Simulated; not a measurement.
Program: an electronic-structure code.

Input file:

```yaml
crystal:
  periodic: [false, false, false]
  atoms:
    - { symbol: O, position_ang: [0.6122, 1.4261, -0.4316] }
    - { symbol: C, position_ang: [0.459, 0.4029, 0.4585] }
    - { symbol: F, position_ang: [1.6987, -0.0328, 0.7699] }
    - { symbol: Al, position_ang: [-0.4718, -1.0989, -0.371] }
    - { symbol: H, position_ang: [-0.3225, 1.9071, -0.4754] }
    - { symbol: H, position_ang: [-0.0518, 0.7455, 1.3901] }
    - { symbol: H, position_ang: [-0.7529, -2.454, 0.4623] }
    - { symbol: H, position_ang: [-1.0787, -0.9531, -1.8586] }
basis:
  gaussian: { orbitals: "6-31G*" }
hamiltonian:
  xc: pbe0
  dispersion: d4
neb:
  order_check: false
  images: 0
  f_tol: 0.05
  max_iterations: 8
  final_atoms:
    - { symbol: O, position_ang: [0.6122, 1.4261, -0.4316] }
    - { symbol: C, position_ang: [0.459, 0.4029, 0.4585] }
    - { symbol: F, position_ang: [1.6987, -0.0328, 0.7699] }
    - { symbol: Al, position_ang: [-0.4718, -1.0989, -0.371] }
    - { symbol: H, position_ang: [-0.3225, 1.9071, -0.4754] }
    - { symbol: H, position_ang: [1.59156, 1.53852, -0.52283] }
    - { symbol: H, position_ang: [-0.7529, -2.454, 0.4623] }
    - { symbol: H, position_ang: [-1.0787, -0.9531, -1.8586] }
  initial_path:
    images:
      - { positions_ang: [[0.6122, 1.4261, -0.4316], [0.459, 0.4029, 0.4585], [1.6987, -0.0328, 0.7699], [-0.4718, -1.0989, -0.371], [-0.3225, 1.9071, -0.4754], [-0.0518, 0.7455, 1.3901], [-0.7529, -2.454, 0.4623], [-1.0787, -0.9531, -1.8586]] }
      - { positions_ang: [[0.55468483, 1.40782119, -0.36301439], [0.38992892, 0.36464818, 0.50000374], [1.62422586, -0.05846566, 0.84438145], [-0.48585445, -1.13225744, -0.38831905], [-0.38485543, 1.87516808, -0.42916421], [0.20964016, 0.95813348, 1.26335521], [-0.77069003, -2.5077326, 0.40725232], [-1.04487985, -0.96451524, -1.89029506]] }
      - { positions_ang: [[0.49716967, 1.38954237, -0.29442878], [0.32085784, 0.32639637, 0.54150748], [1.54975172, -0.08413133, 0.9188629], [-0.49990891, -1.16561488, -0.40563809], [-0.44721086, 1.84323616, -0.38292843], [0.47108031, 1.17076697, 1.13661041], [-0.78848006, -2.56146519, 0.35220463], [-1.01105971, -0.97593047, -1.92199012]] }
      - { positions_ang: [[0.4396545, 1.37126356, -0.22584317], [0.25178675, 0.28814455, 0.58301122], [1.47527758, -0.10979699, 0.99334435], [-0.51396336, -1.19897231, -0.42295714], [-0.50956629, 1.81130424, -0.33669264], [0.73252047, 1.38340045, 1.00986562], [-0.80627009, -2.61519779, 0.29715695], [-0.97723956, -0.98734571, -1.95368519]] }
      - { positions_ang: [[0.49716967, 1.38954237, -0.29442878], [0.32085784, 0.32639637, 0.54150748], [1.54975172, -0.08413133, 0.9188629], [-0.49990891, -1.16561488, -0.40563809], [-0.44721086, 1.84323616, -0.38292843], [1.01886698, 1.43510697, 0.49896708], [-0.78848006, -2.56146519, 0.35220463], [-1.01105971, -0.97593047, -1.92199012]] }
      - { positions_ang: [[0.55468483, 1.40782119, -0.36301439], [0.38992892, 0.36464818, 0.50000374], [1.62422586, -0.05846566, 0.84438145], [-0.48585445, -1.13225744, -0.38831905], [-0.38485543, 1.87516808, -0.42916421], [1.30521349, 1.48681348, -0.01193146], [-0.77069003, -2.5077326, 0.40725232], [-1.04487985, -0.96451524, -1.89029506]] }
      - { positions_ang: [[0.6122, 1.4261, -0.4316], [0.459, 0.4029, 0.4585], [1.6987, -0.0328, 0.7699], [-0.4718, -1.0989, -0.371], [-0.3225, 1.9071, -0.4754], [1.59156, 1.53852, -0.52283], [-0.7529, -2.454, 0.4623], [-1.0787, -0.9531, -1.8586]] }
```

Launched with:

```bash
$ dft run input.yaml --threads 1 --pin off --max-ram 2048MiB --backend cpu --events-out ev --progress --plain --runs-dir out
```

Task: What happens when this is run?

Result: The input was rejected before any iteration.

```
Error: 2 input errors — fix all and re-run
  1. invalid value for `neb.images`: must be ≥ 1; got 0
  2. invalid value for `neb.initial_path`: its number of entries is 7 where neb.images is 0 — a listed band holds both endpoints and every movable image in path order, neb.images + 2 = 2 entries, and is never re-spaced: set neb.images to 5, or list 2 entries
```

Timing: the PBE0-D4/6-31G* path search behind this (8 atoms in its input) lasted 0.03 s of wall time on one thread of Arm Neoverse V1. The host was shared with other jobs. The program was a development build.
